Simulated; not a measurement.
`[SiH3]C[AsH][SiH3]` + `[OH][In]([SH])[Br]` → `[SiH3][O][In]([SH])[Br]` + `[SiH3]C[AsH2]`  (cleavage of the Si–As bond)

Calculated with an electronic-structure code (gas phase, PBE0-D4/def2-TZVP geometries, no zero-point term in ΔE). CBS: MP2 limit from def2 TZ/QZ plus the TZ coupled-cluster correction, frozen cores. def2 core potentials past Kr. For As, Br, In outer-core shells are correlated without core-valence functions, which leaves a few kJ/mol of doubt a bond. Scalar relativity is left out up to krypton. One conformer a species, not always the lowest.

`[SiH3]C[AsH][SiH3]`:

Z-matrix (Å, degrees):
```
Si
C 1 1.872
H 1 1.489 2 110.8
H 1 1.487 2 110.0 3 120.4
H 1 1.487 2 109.8 3 -120.1
As 2 1.989 1 111.3 3 -175.9
H 2 1.093 1 109.6 3 -58.5
H 2 1.092 1 110.2 3 60.2
Si 6 2.362 2 96.2 1 -157.2
H 6 1.525 2 96.0 1 -64.4
H 9 1.489 6 111.8 2 45.9
H 9 1.487 6 108.2 2 -73.5
H 9 1.487 6 110.0 2 167.7
```

`[OH][In]([SH])[Br]`:

Z-matrix (Å, degrees):
```
In
S 1 2.354
Br 1 2.456 2 122.9
O 1 1.971 2 119.7 3 -180.0
H 2 1.346 1 91.9 3 -180.0
H 4 0.961 1 112.2 2 180.0
```

`[SiH3][O][In]([SH])[Br]`:

Cartesian coordinates in Å:
```
Si -1.714 0.523 0.329
O -0.306 0.207 -0.441
In 1.444 -0.518 0.084
S 3.092 -0.732 -1.579
Br 1.716 -1.122 2.437
H -2.335 -0.725 0.855
H -1.510 1.453 1.475
H -2.648 1.153 -0.641
H 2.261 -0.240 -2.517
```

`[SiH3]C[AsH2]`:

Cartesian coordinates in Å:
```
Si -0.703 -0.757 0.685
C -0.189 0.920 0.044
As 1.331 0.875 -1.225
H -1.850 -0.657 1.633
H 0.438 -1.394 1.394
H -1.107 -1.626 -0.452
H -1.016 1.412 -0.474
H 0.108 1.579 0.865
H 0.795 -0.277 -2.069
H 2.194 -0.076 -0.401
```

```json
{"species": "`[SiH3]C[AsH][SiH3]`", "CCSD(T)/CBS(def2) energy (Eh)": "-2856.62685"}
{"species": "`[OH][In]([SH])[Br]`", "CCSD(T)/CBS(def2) energy (Eh)": "-3237.39649"}
{"species": "`[SiH3][O][In]([SH])[Br]`", "CCSD(T)/CBS(def2) energy (Eh)": "-3527.71544"}
{"species": "`[SiH3]C[AsH2]`", "CCSD(T)/CBS(def2) energy (Eh)": "-2566.33655"}
```

(1) Work out ΔE.

Largest T1 diagnostic among the species: 0.013.

Results:

(1) ΔE = (-3527.71544) + (-2566.33655) − (-2856.62685) − (-3237.39649) = -0.02865 Eh = -75.2 kJ/mol.

In def2-TZVPP, CCSD(T) changes the Hartree–Fock value by +24.1 kJ/mol (the triples alone add +3.8 kJ/mol) and MP2 changes it by +24.7 kJ/mol. From PBE to PBE0 (25 % exact exchange), in def2-TZVPP and without D4, ΔE moves by −8.3 kJ/mol.

Wall-clock times of runs on species here (6 to 13 atoms): PBE0-D4/def2-TZVPP single point (4 runs), 4.5 to 8.5 s each on 2 to 4 threads; PBE0-D4/def2-TZVP relaxation (4 runs), 17 to 89 s each on 2 to 4 threads, plus one NVIDIA H100 GPU for 2 of the runs; CCSD(T)/def2-TZVPP single point (4 runs), 3 s to 6.6 min each on 2 to 4 threads, plus one NVIDIA H100 GPU for 2 of the runs; PBE0-D4/def2-TZVP vibrational analysis, 3.5 min on 2 threads. They ran on AMD EPYC 7R13 or Arm Neoverse V1. The hosts and some GPUs were shared, and the program was a development build.
